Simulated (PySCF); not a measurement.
**Spin-rotation constants: `InChI=1S/C6H6O4/c1-3-4(5(7)8)2-10-6(3)9/h2H2,1H3,(H,7,8)`**

Molfile (atoms numbered from 1):
```
C6H6O4
     RDKit          3D

 16 16  0  0  0  0  0  0  0  0999 V2000
   -1.2536    1.2244   -0.9332 C   0  0  0  0  0  0  0  0  0  0  0  0
   -0.7466    0.1140   -0.1026 C   0  0  0  0  0  0  0  0  0  0  0  0
    0.4956   -0.2771    0.2315 C   0  0  0  0  0  0  0  0  0  0  0  0
    1.8111    0.2771   -0.1157 C   0  0  0  0  0  0  0  0  0  0  0  0
    2.8534   -0.1758    0.2869 O   0  0  0  0  0  0  0  0  0  0  0  0
    1.7485    1.3380   -0.9289 O   0  0  0  0  0  0  0  0  0  0  0  0
    0.4076   -1.4942    1.1055 C   0  0  0  0  0  0  0  0  0  0  0  0
   -0.9713   -1.7583    1.2307 O   0  0  0  0  0  0  0  0  0  0  0  0
   -1.6923   -0.8450    0.5481 C   0  0  0  0  0  0  0  0  0  0  0  0
   -2.8886   -0.8379    0.5014 O   0  0  0  0  0  0  0  0  0  0  0  0
   -0.5842    2.0790   -0.8993 H   0  0  0  0  0  0  0  0  0  0  0  0
   -1.3315    0.8956   -1.9700 H   0  0  0  0  0  0  0  0  0  0  0  0
   -2.2518    1.4975   -0.5965 H   0  0  0  0  0  0  0  0  0  0  0  0
    2.6449    1.6542   -1.1266 H   0  0  0  0  0  0  0  0  0  0  0  0
    0.8411   -1.3233    2.0969 H   0  0  0  0  0  0  0  0  0  0  0  0
    0.9103   -2.3595    0.6604 H   0  0  0  0  0  0  0  0  0  0  0  0
  1  2  1  0
  2  3  2  0
  3  4  1  0
  4  5  2  0
  4  6  1  0
  3  7  1  0
  7  8  1  0
  8  9  1  0
  9 10  2  0
  9  2  1  0
  1 11  1  0
  1 12  1  0
  1 13  1  0
  6 14  1  0
  7 15  1  0
  7 16  1  0
M  END
```

Computed with GIAO wB97X-D/pcSseg-1 magnetisability, rotational g tensor and spin-rotation constants, non-relativistic, gas phase (PySCF). Geometry: GFN2-xTB.

Give the nuclear spin-rotation constants along the inertial axes (H = +C I·J) beside the isotropic shieldings.

Rotational constants 2.5362, 1.0378, 0.7433 GHz. A star marks the isotopologue with that one atom substituted, in its own axes.
```csv
atom,isotope,Caa (kHz),Cbb (kHz),Ccc (kHz),mean (kHz),σ (ppm)
H11,1H,-0.059,-0.074,-0.060,-0.064,28.9
H12,1H,-0.293,-0.084,0.001,-0.126,29.8
H13,1H,-0.059,-0.073,-0.067,-0.067,29.4
H14,1H,0.194,-0.103,-0.103,-0.004,25.1
H15,1H,-0.261,-0.038,-0.003,-0.101,26.9
H16,1H,-0.259,-0.040,-0.003,-0.101,26.9
C1,13C*,0.382,0.140,0.087,0.203,173.0
C2,13C*,1.186,0.436,0.111,0.578,34.8
C3,13C*,1.171,0.407,0.130,0.569,36.9
C4,13C*,1.125,0.425,0.186,0.579,17.5
O5,17O*,-1.365,-0.610,-0.072,-0.682,-102.2
O6,17O*,-0.790,-0.167,-0.137,-0.365,127.8
C7,13C*,0.445,0.265,0.174,0.295,114.9
O8,17O*,-1.009,-0.144,-0.094,-0.416,125.4
C9,13C*,0.863,0.517,0.231,0.537,7.9
O10,17O*,-1.448,-0.568,-0.046,-0.687,-84.3
```
For the geometry as given, no vibrational averaging.

Run time: the PySCF run behind this (16 atoms in its input) took 44 s of wall time on one thread of Arm Neoverse V2, with a peak memory of 1 GiB. The host was shared with other jobs, which can slow a run.
